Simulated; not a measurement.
One change: `C[O][W]([OH])([OH])([O]C)([O]C)[O]C` becomes `C[O][Mo]([OH])([OH])([O]C)([O]C)[O]C`.

PBE0-D4/def2-TZVP geometries, multiplicity 1. Each molecule was computed in one conformer, which needn't be the lowest.

Elements past krypton have def2 core potentials.

```json
{"property": "LUMO energy (ωB97M-V/def2-TZVPP) / eV", "`C[O][W]([OH])([OH])([O]C)([O]C)[O]C`": "0.53"}
{"property": "size of the dipole moment (ωB97M-V/def2-TZVPP) / D", "`C[O][W]([OH])([OH])([O]C)([O]C)[O]C`": "0.86"}
{"property": "HOMO–LUMO gap (PBE/def2-TZVPP) / eV", "`C[O][W]([OH])([OH])([O]C)([O]C)[O]C`": "3.98"}
{"property": "HOMO energy (ωB97M-V/def2-TZVPP) / eV", "`C[O][W]([OH])([OH])([O]C)([O]C)[O]C`": "-9.98"}
{"property": "HOMO energy (B3LYP/def2-TZVPP) / eV", "`C[O][W]([OH])([OH])([O]C)([O]C)[O]C`": "-7.39"}
{"property": "HOMO energy (PBE/def2-TZVPP) / eV", "`C[O][W]([OH])([OH])([O]C)([O]C)[O]C`": "-6.10"}
```

**Question.** What does the change do to each property? (Estimate.)

**Answer.** The program gave:
```tsv
property	`C[O][Mo]([OH])([OH])([O]C)([O]C)[O]C`	shift
LUMO energy (ωB97M-V/def2-TZVPP) / eV	-0.45	-0.98
size of the dipole moment (ωB97M-V/def2-TZVPP) / D	1.50	0.64
HOMO–LUMO gap (PBE/def2-TZVPP) / eV	3.35	-0.63
HOMO energy (ωB97M-V/def2-TZVPP) / eV	-10.20	-0.22
HOMO energy (B3LYP/def2-TZVPP) / eV	-7.59	-0.20
HOMO energy (PBE/def2-TZVPP) / eV	-6.26	-0.16
```

With PBE0 the HOMO falls by 0.20 eV and the LUMO falls by 0.91 eV, so the gap narrows by about 0.71 eV. PBE moves the HOMO by -0.16 eV and ωB97M-V by -0.22 eV. Dipoles are sizes alone; their direction can turn.

B3LYP here is the variant with VWN-RPA as its local correlation; programs differ in this.

Positive LUMOs are unbound, so they and the gaps depend on the basis.

Wall-clock times of runs on species here (25 atoms): PBE0-D4/def2-TZVPP single point (2 runs), 2.6 to 3.5 s each; B97M-V/def2-TZVPP single point (2 runs), 3.3 to 5 s each; wB97M-V/def2-TZVPP single point (2 runs), 4.9 to 5.5 s each; PBE0-D4/def2-TZVP relaxation (2 runs), 27 to 55 s each. They ran on one NVIDIA H100 GPU, with 11 threads of AMD EPYC 7R13. The hosts were shared with other jobs. The program was a development build.
